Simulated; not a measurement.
Stretching the B1–H2 bond in CH7BO (SMILES B.CO) (multiplicity 1 held, fragments rigid). Energies count from the point at 1.208 Å.
Geometry at that point (charge 0, multiplicity 1):
```tsv
atom	x (Å)	y (Å)	z (Å)
B	-1.2861	-0.2823	-0.5995
H	-1.7088	-0.7520	0.4302
H	-1.5722	0.8701	-0.7846
H	-1.3685	-1.0016	-1.5600
C	0.7950	0.5093	0.8131
O	0.3680	-0.2163	-0.3603
H	0.3460	0.0755	1.7062
H	0.4384	1.5256	0.6783
H	1.8823	0.4912	0.8649
H	0.6992	-1.1226	-0.3330
```

Restricted levels (R-, RO-) in cc, def2 and unpolarised 6-31G sets keep to the state of the molecule at rest. Unrestricted levels (U-) break spin symmetry where that is lower. Active spaces are followed from a long bond inwards. Curves can end on different states.

Cores are frozen in the correlated methods.

Codes used: unnamed code (Gaussian orbitals). Values without a source in brackets are computed.

Energies in eV.

| R (Å) | U-HF/cc-pVDZ | R-MP2/cc-pVDZ | R-SCS-MP2/cc-pVDZ | R-CCSD/cc-pVDZ | U-CCSD/cc-pVDZ | FIC-MRCISD+Q on CASSCF(2,2)/cc-pVDZ |
|---|---|---|---|---|---|---|
| 0.967 | 1.11 | 1.14 | 1.15 | 1.15 | 1.15 | 1.16 |
| 1.087 | 0.24 | 0.25 | 0.26 | 0.26 | 0.26 | 0.26 |
| 1.208 | 0.00 | 0.00 | 0.00 | 0.00 | 0.00 | 0.00 |
| 1.329 | 0.11 | 0.10 | 0.09 | 0.09 | 0.09 | 0.09 |
| 1.450 | 0.41 | 0.39 | 0.38 | 0.37 | 0.37 | 0.36 |
| 1.631 | 1.02 | 0.99 | 0.97 | 0.95 | 0.95 | 0.93 |
| 1.812 | 1.68 | 1.65 | 1.62 | 1.57 | 1.57 | 1.54 |
| 2.114 | 2.70 | 2.69 | 2.65 | 2.53 | 2.54 | 2.47 |
| 2.416 | 3.25 | 3.57 | 3.52 | 3.32 | 3.33 | 3.20 |
| 2.779 | 3.54 | 4.43 | 4.36 | 4.01 | 4.00 | 3.83 |
| 3.262 | 3.68 | 5.29 | 5.19 | 4.59 | 4.42 | 4.29 |
| 3.866 | 3.72 | 5.98 | 5.84 | 4.92 | 4.53 | 4.49 |

Doubts at one or more of the structures used: a spin-contaminated determinant (U-HF/cc-pVDZ, U-CCSD/cc-pVDZ); a restricted determinant that unrestricted orbitals would lower (R-MP2/cc-pVDZ, R-SCS-MP2/cc-pVDZ, R-CCSD/cc-pVDZ); other coupled-cluster roots lie near (R-CCSD/cc-pVDZ); T1 above 0.05 (R-CCSD/cc-pVDZ, U-CCSD/cc-pVDZ).

The program is a code for electronic structure.
